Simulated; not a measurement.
The numbers below are computed, except where a source is named.
Task: No+, configuration [Rn] 5f14 7s1. Level of theory: Dirac Kohn-Sham, HCTH/407, spin-unpolarised, spherical densities, finite nucleus; Fermi nuclear charge, rms radius 5.9 fm (estimated from 0.836 A^(1/3) + 0.57 fm) (a radial shooting solver on a logarithmic mesh with Libxc functionals). Some entries of the table are withheld. Estimate them.

orbital,occ.,eigenvalue (hartree),<r^2> (bohr^2)
1s1/2,2,-5491.761,0.0001931
2s1/2,2,-1069.153,0.002790
2p1/2,2,-1036.843,0.001866
2p3/2,4,-798.5544,0.003018
3s1/2,2,-278.6432,0.01816
3p1/2,2,(1),0.01608
3p3/2,4,(2),0.02208
3d3/2,4,-182.9433,0.01634
3d5/2,6,-172.2641,0.01790
4s1/2,2,-75.16069,0.08246
4p1/2,2,-67.96649,0.08099
4p3/2,4,-52.49924,0.1063
4d3/2,4,-41.14713,0.1028
4d5/2,6,-38.42923,0.1104
4f5/2,6,-23.44530,0.09865
4f7/2,8,-22.67997,0.1021
5s1/2,2,-17.54939,0.3335
5p1/2,2,-14.52445,0.3532
5p3/2,4,-10.44229,0.4647
5d3/2,4,-6.01517,0.5561
5d5/2,6,-5.41535,0.6018
6s1/2,2,(3),1.631
6p1/2,2,(4),2.035
6p3/2,4,(5),3.036
5f5/2,6,-0.53915,1.299
5f7/2,8,-0.45183,1.425
7s1/2,1,-0.35806,(6)

Result: 
(1) 3p1/2 eigenvalue (hartree): -263.3804
(2) 3p3/2 eigenvalue (hartree): -206.9876
(3) 6s1/2 eigenvalue (hartree): -2.60217
(4) 6p1/2 eigenvalue (hartree): -1.69494
(5) 6p3/2 eigenvalue (hartree): -1.08115
(6) 7s1/2 <r^2> (bohr^2): 13.73

The calculation behind this took 0.21 s of wall time on one thread (processor not recorded).
